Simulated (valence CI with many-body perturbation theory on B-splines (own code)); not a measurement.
**Energy levels of Ra LXXV**

Computed by configuration interaction combined with many-body perturbation theory (CI+MBPT): four valence electrons over a frozen Dirac-Fock core [Ne], a basis of 11 s, 11 p, 10 d, 8 f, 5 g, 2 h functions for each j, with the one-electron correlation potential Σ1, the two-electron term Σ2, the three-electron term Σ3, Breit, model QED; selected CI, second order for the rest, scaled by the run's own slope (own B-spline code, finite nucleus).

No measured spectrum was set against this ion. As an estimate, large intervals hold to a few tenths of a per cent, small ones and those within an open d or f shell to about a per cent. Among the levels kept, up to 590 cm⁻¹ of a level comes from second order outside the variational space, and about a tenth of that is noise between levels of different J, which matters for small intervals.

Levels 91 to 135 of 165, with energies above the lowest level, (3s^2 3p1/2^2) J=0. "Leading %" is the weight of the configuration and term that name the level; weights of strongly mixed levels are sums over their largest components and can fall short. In the jj column 3d3/2^4 stands for four electrons in 3d with j = 3/2.

```tsv
No.	Configuration	Term	J	E (eV)	Leading %	g	Second component	Leading jj
91	3s 3p 3d2	1D°	2	2644.2	24	1.018	12 % 3s 3p 3d2 3D°	3s 3p1/2 3d3/2 3d5/2 (97 %)
92	3s 3p 3d2	3D°	1	2652.0	51	0.984	12 % 3s 3p 3d2 3P°	3s 3p1/2 3d3/2 3d5/2 (96 %)
93	3s 3p 3d2	3P°	0	2655.9	48		25 % 3s 3p 3d2 5D°	3s 3p1/2 3d3/2 3d5/2 (96 %)
94	3s2 3d2	1S	0	2657.8	64		33 % 3s2 3d2 3P	3s^2 3d5/2^2 (97 %)
95	3s 3p 3d2	5D°	3	2665.4	23	1.245	23 % 3s 3p 3d2 3D°	3s 3p1/2 3d3/2 3d5/2 (86 %)
96	3s 3p 3d2	3P°	2	2668.4	22	1.318	17 % 3s 3p 3d2 5D°	3s 3p1/2 3d3/2 3d5/2 (99 %)
97	3s 3p 3d2	3F°	4	2673.8	43	1.218	18 % 3s 3p 3d2 5D°	3s 3p1/2 3d3/2 3d5/2 (88 %)
98	3p2 3d2	3F	2	2683.6	41	0.758	22 % 3p2 3d2 5G	3p1/2^2 3d3/2^2 (99 %)
99	3s 3p 3d2	3D°	2	2686.7	20	1.172	14 % 3s 3p 3d2 3F°	3s 3p1/2 3d3/2 3d5/2 (88 %)
100	3s 3p 3d2	3G°	3	2687.9	29	0.997	18 % 3s 3p 3d2 1F°	3s 3p1/2 3d3/2 3d5/2 (92 %)
101	3s 3p 3d2	1P°	1	2699.7	14	1.088	12 % 3s 3p 3d2 3D°	3s 3p1/2 3d3/2 3d5/2 (80 %)
102	3p2 3d2	3P	0	2715.9	59		25 % 3p2 3d2 5D	3p1/2^2 3d3/2^2 (99 %)
103	3s 3p3	3P°	2	2731.7	50	1.454	19 % 3s 3p3 5S°	3s 3p3/2^3 (99 %)
104	3s 3p3	1P°	1	2775.7	35	1.169	25 % 3s 3p3 3D°	3s 3p3/2^3 (99 %)
105	3s 3p 3d2	5D°	4	2804.4	32	1.283	18 % 3s 3p 3d2 5F°	3s 3p1/2 3d5/2^2 (98 %)
106	3s 3p 3d2	3D°	2	2821.9	25	1.339	18 % 3s 3p 3d2 3P°	3s 3p1/2 3d5/2^2 (99 %)
107	3s 3p 3d2	3G°	5	2824.5	37	1.197	22 % 3s 3p 3d2 5G°	3s 3p1/2 3d5/2^2 (99 %)
108	3s 3p 3d2	3D°	3	2841.4	28	1.214	23 % 3s 3p 3d2 3F°	3s 3p1/2 3d5/2^2 (99 %)
109	3s 3p 3d2	3G°	4	2844.2	29	1.060	18 % 3s 3p 3d2 1G°	3s 3p1/2 3d5/2^2 (98 %)
110	3s 3p 3d2	3D°	3	2847.9	36	1.145	16 % 3s 3p 3d2 3F°	3s 3p1/2 3d5/2^2 (95 %)
111	3s 3p 3d2	3F°	2	2853.4	25	1.062	23 % 3s 3p 3d2 1D°	3s 3p1/2 3d5/2^2 (97 %)
112	3s 3p 3d2	3P°	1	2855.1	31	1.181	22 % 3s 3p 3d2 3D°	3s 3p1/2 3d5/2^2 (97 %)
113	3s 3p 3d2	3P°	0	2858.1	76		18 % 3s 3p 3d2 5D°	3s 3p1/2 3d5/2^2 (99 %)
114	3p2 3d2	3F	3	2878.1	33	1.064	21 % 3p2 3d2 5G	3p1/2^2 3d3/2 3d5/2 (99 %)
115	3s 3p 3d2	3P°	1	2880.6	48	1.288	19 % 3s 3p 3d2 1P°	3s 3p1/2 3d5/2^2 (97 %)
116	3p2 3d2	3P	2	2892.4	23	1.157	9 % 3p2 3d2 5P	3p1/2^2 3d3/2 3d5/2 (99 %)
117	3p2 3d2	1G	4	2897.4	26	1.042	21 % 3p2 3d2 3H	3p1/2^2 3d3/2 3d5/2 (99 %)
118	3p2 3d2	3P	1	2899.5	38	1.492	31 % 3p2 3d2 5D	3p1/2^2 3d3/2 3d5/2 (99 %)
119	3p4	1D	2	2971.3	30	1.235	14 % 3p4 3P	3s 3p3/2^2 3d3/2 (54 %)
120	3p4	3P	1	2980.8	66	1.559	12 % 3s 3p2 3d 5P	3p1/2 3p3/2^3 (66 %)
121	3s 3p2 3d	5P	1	2996.3	30	1.634	18 % 3p4 3P	3s 3p3/2^2 3d3/2 (81 %)
122	3s 3p2 3d	5D	3	2997.1	24	1.270	24 % 3s 3p2 3d 3F	3s 3p3/2^2 3d3/2 (98 %)
123	3p4	1D	2	3001.5	20	1.248	18 % 3s 3p2 3d 5D	3s 3p3/2^2 3d3/2 (67 %)
124	3s 3p2 3d	3F	4	3004.6	43	1.200	22 % 3s 3p2 3d 5F	3s 3p3/2^2 3d3/2 (99 %)
125	3s 3p2 3d	3D	1	3037.7	58	0.654	14 % 3s 3p2 3d 5F	3s 3p3/2^2 3d3/2 (95 %)
126	3s 3p2 3d	3D	2	3053.7	49	1.106	24 % 3s 3p2 3d 1D	3s 3p3/2^2 3d3/2 (96 %)
127	3s 3p2 3d	3P	0	3054.0	82		11 % 3s 3p2 3d 5D	3s 3p3/2^2 3d3/2 (96 %)
128	3s 3p2 3d	3F	3	3054.9	33	0.991	30 % 3s 3p2 3d 1F	3s 3p3/2^2 3d3/2 (98 %)
129	3s 3p2 3d	3D	1	3066.1	51	0.985	18 % 3s 3p2 3d 3P	3s 3p3/2^2 3d3/2 (88 %)
130	3s 3p2 3d	3F	2	3071.9	27	1.032	22 % 3s 3p2 3d 3D	3s 3p3/2^2 3d3/2 (80 %)
131	3p2 3d2	3F	4	3083.7	32	1.172	13 % 3p2 3d2 5D	3p1/2^2 3d5/2^2 (98 %)
132	3p2 3d2	3P	2	3096.6	22	1.192	16 % 3p2 3d2 3F	3p1/2^2 3d5/2^2 (99 %)
133	3p2 3d2	3P	0	3129.8	62		21 % 3p2 3d2 1S	3p1/2^2 3d5/2^2 (98 %)
134	3s 3p2 3d	5F	5	3147.8	63	1.306	37 % 3s 3p2 3d 3G	3s 3p3/2^2 3d5/2 (100 %)
135	3s 3p2 3d	3F	4	3152.3	51	1.310	35 % 3s 3p2 3d 5D	3s 3p3/2^2 3d5/2 (99 %)
```

Cost: a run of the calculation behind this needed 1.8 min of wall time on one thread of Arm Neoverse V2. The host was shared, so the time is rough.
